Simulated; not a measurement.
Exchange energies: the exact (Fock) value of the Kohn-Sham orbitals and density-functional approximations, as 100 (|E| - |E exact|)/|E exact|, negative where the magnitude is too small. Species: Cr14+ [Ne]; Mc [Rn] 5f14 6d10 7s2 7p3; Fr [Rn] 7s1; P4+ [Ne] 3s1. All-electron calculation, non-relativistic Kohn-Sham, PBE, spin-polarised, spherical densities, point nucleus. Program: a radial shooting solver on a logarithmic mesh with Libxc functionals. Every spin shell is full or empty, so the densities are truly spherical. Functionals are evaluated on that one density, not self-consistently.

\begin{tabular}{lrrrr}
functional & Cr14+ & Mc & Fr & P4+ \\ \hline
exact (hartree) & -36.7182 & -620.459 & -394.333 & -21.2992 \\
LDA & -8.32 & -3.26 & -3.70 & -8.38 \\
B88 & -0.29 & +0.01 & +0.02 & -0.03 \\
revPBE & -0.44 & -0.30 & -0.30 & -0.12 \\
RPBE & -0.32 & -0.28 & -0.27 & +0.03 \\
PW86 & +0.01 & -0.54 & -0.46 & +0.50 \\
WC & -1.93 & -0.57 & -0.64 & -1.72 \\
G96 & -0.07 & +0.44 & +0.43 & +0.08 \\
APBE & +0.16 & +0.14 & +0.19 & +0.56 \\
TPSS & -0.05 & -0.54 & -0.49 & +0.23 \\
r2SCAN & -0.01 & -0.29 & -0.23 & +0.04 \\
TASK & -2.27 & -1.61 & -1.79 & -2.77 \\
\end{tabular}

Time and hardware: 4 timed runs behind this took 0.1 to 0.4 s of wall time each, on one thread (processor not recorded).
